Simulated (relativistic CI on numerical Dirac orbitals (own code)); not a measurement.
No⁸⁵⁺: q coefficients and field-shift factors

These numbers are calculated, not measured: Dirac-Coulomb-Breit CI, orbitals from a KLI potential per configuration, derivatives by finite differences, unscaled Slater integrals, QED left out (own radial code, finite nucleus).

Configurations in the expansion (outside the closed core [Ne]): 3s2 3p5, 3s2 3p4 3d, 3s 3p6, 3s2 3p3 3d2, 3s 3p5 3d, 3p5 3d2, 3s 3p4 3d2, 3p6 3d. Levels of other configurations are missing.

With x = (α/α₀)² − 1 an excitation energy changes as ω = ω₀ + qx; K = 2q/ω₀ is the relative enhancement. Terms are leading LS components, so labels can repeat. The field-shift factor is F = δν/δ⟨r²⟩ for the transition from the lowest level.

Lowest level 3s2 3p5 2P°_3/2.

```tsv
Level	ω₀ (cm⁻¹)	q (cm⁻¹)	K	F (GHz/fm²)
3s2 3p4 3d 2D_3/2	2949266	324300	0.22	257
3s2 3p4 3d 4D_5/2	3034220	321300	0.212	266
3s2 3p4 3d 4P_1/2	3045356	332200	0.218	226
3s2 3p4 3d 2F_7/2	3047260	293300	0.193	271
3s2 3p4 3d 2D_3/2	3318825	337100	0.203	286
3s2 3p4 3d 2F_7/2	5757752	3.235e+06	1.12	648
3s2 3p4 3d 4F_9/2	5776174	3.222e+06	1.12	671
3s2 3p4 3d 2P_1/2	5900747	3.276e+06	1.11	520
3s2 3p3 3d2 4F°_3/2	6055930	670700	0.222	592
3s2 3p3 3d2 2F°_5/2	6137072	666900	0.217	577
3s2 3p3 3d2 2G°_7/2	6139852	645100	0.21	603
3s2 3p4 3d 2D_5/2	6146485	3.269e+06	1.06	660
3s2 3p3 3d2 4D°_1/2	6147563	678700	0.221	547
3s2 3p4 3d 2P_3/2	6237673	3.28e+06	1.05	665
3s2 3p4 3d 2D_5/2	6292440	3.282e+06	1.04	628
3s2 3p3 3d2 2P°_3/2	6471467	711600	0.22	599
3s2 3p3 3d2 4G°_9/2	8813590	3.558e+06	0.807	980
3s2 3p3 3d2 4F°_7/2	8881729	3.576e+06	0.805	958
3s2 3p3 3d2 2H°_11/2	9027885	3.547e+06	0.786	992
3s2 3p3 3d2 4D°_3/2	9032660	3.617e+06	0.801	892
3s2 3p3 3d2 2F°_5/2	9033255	3.601e+06	0.797	929
3s2 3p3 3d2 4P°_1/2	9040612	3.617e+06	0.8	908
3s2 3p3 3d2 4D°_5/2	9044125	3.613e+06	0.799	963
```

At this charge energies of transitions that change n are usually good to better than 1 %, and those within a shell (Δn = 0) to a few per cent.
